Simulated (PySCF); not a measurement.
A PySCF script (with the pyscf-properties extension) for the NMR shieldings of `CC(C)(C)[C@@H]1CN1`, C$_{6}$H$_{13}$N, on a GFN2-xTB geometry:

```python
import basis_set_exchange as bse
import numpy as np
from pyscf import gto, dft
from pyscf.prop import nmr

atoms = """
C    -0.863386   -1.197051   -1.033954
C    -0.475394   -0.014030   -0.142878
C    -1.228844    1.242948   -0.590429
C    -0.826313   -0.316541    1.313472
C     1.015255    0.257329   -0.308698
C     2.070875   -0.401360    0.490814
N     1.699970    0.972574    0.743548
H    -0.319421   -2.091648   -0.738765
H    -0.633979   -0.985383   -2.076478
H    -1.929197   -1.395903   -0.950478
H    -0.999060    1.480810   -1.627099
H    -0.939300    2.086876    0.030510
H    -2.302646    1.095226   -0.502629
H    -1.905679   -0.313658    1.444556
H    -0.453467   -1.293230    1.610186
H    -0.387096    0.436659    1.961326
H     1.277866    0.500447   -1.339074
H     1.799054   -1.090757    1.276109
H     3.021647   -0.621637    0.016631
H     2.373966    1.659007    0.420294
"""
names = dict.fromkeys(["C", "N", "H"], "pcSseg-1")
basis = {el: gto.basis.parse(bse.get_basis(n, elements=[el], fmt="nwchem")) for el, n in names.items()}
mol = gto.M(atom=atoms, basis=basis, charge=0, verbose=0)
mf = dft.RKS(mol, xc="PBE0")
mf.grids.level = 2
mf.grids.alignment = dft.numint.BLKSIZE   # the property module wants whole blocks of grid points
mf.conv_tol = 1e-9
mf.kernel()

calc = nmr.RKS(mf)   # GIAO
C = mf.mo_coeff
Co = C[:, mf.mo_occ > 0]
resp = mf.gen_response(singlet=True, hermi=2)
def vind(x):   # induced exchange potential for any number of trial vectors
    d = np.einsum("pi,xij,qj->xpq", C, 2 * x.reshape(-1, C.shape[1], Co.shape[1]), Co, optimize=True)
    return np.einsum("xpq,pi,qj->xij", resp(d - d.transpose(0, 2, 1)), C, Co, optimize=True).ravel()
mo1, _ = nmr.rhf.solve_mo1(calc, with_cphf=vind)
sigma = calc.kernel(mo1)
for i, s in enumerate(sigma):   # ppm
    w = np.linalg.eigvalsh((s + s.T) / 2)
    print("%2d %-2s iso %8.1f  s11 %8.1f  s22 %8.1f  s33 %8.1f" % (i, mol.atom_pure_symbol(i), w.mean(), *w))
```

**Question.** What does it print?

**Answer.** 
```
 0 C  iso    156.8  s11    138.8  s22    144.6  s33    187.0
 1 C  iso    153.5  s11    145.7  s22    154.2  s33    160.7
 2 C  iso    156.0  s11    135.2  s22    146.3  s33    186.6
 3 C  iso    165.6  s11    147.7  s22    157.0  s33    192.0
 4 C  iso    148.0  s11    105.0  s22    134.1  s33    205.0
 5 C  iso    166.0  s11    133.5  s22    165.6  s33    199.0
 6 N  iso    243.1  s11    171.6  s22    252.0  s33    305.8
 7 H  iso     30.8  s11     26.4  s22     28.9  s33     37.0
 8 H  iso     30.7  s11     27.2  s22     28.0  s33     37.0
 9 H  iso     30.7  s11     26.8  s22     28.0  s33     37.2
10 H  iso     30.8  s11     27.2  s22     28.1  s33     37.1
11 H  iso     30.3  s11     25.9  s22     28.8  s33     36.2
12 H  iso     30.9  s11     26.9  s22     28.3  s33     37.5
13 H  iso     31.4  s11     27.0  s22     29.1  s33     37.9
14 H  iso     31.4  s11     26.9  s22     29.5  s33     37.9
15 H  iso     30.2  s11     24.8  s22     30.4  s33     35.4
16 H  iso     30.0  s11     23.5  s22     28.4  s33     38.2
17 H  iso     30.4  s11     24.0  s22     29.6  s33     37.7
18 H  iso     30.0  s11     24.5  s22     25.9  s33     39.7
19 H  iso     31.7  s11     23.5  s22     25.3  s33     46.3
```

These numbers come from an equivalent density-fitted implementation of the same equations, which agrees with the script to about 0.01 ppm for H and up to a few tenths of a ppm for heavy atoms, so last digits may differ.

**Question.** Turn these shieldings into chemical shifts. Referencing at the same level of theory: ¹³C (σ = 186.93 ppm), ¹H (σ = 31.72 ppm) vs TMS; ¹⁵N (σ = 267.73 ppm) vs NH3.

**Answer.** Averaging equivalent atoms: C 4: 38.9; C 1: 33.4; C 0/2/3: 27.5; C 5: 20.9; N 6: 24.6; H 18: 1.70; H 16: 1.68; H 17: 1.27; H 7/8/9/10/11/12/13/14/15: 0.92; H 19: 0.01 ppm. Experimental scales use liquid or dissolved standards, which lie at an offset from isolated NH3 (liquid NH3: subtract about 20 ppm).

Size and cost of the density-fitted run: 184 basis functions, 24 s wall time on 1 thread of an Arm Neoverse V2, shared host.
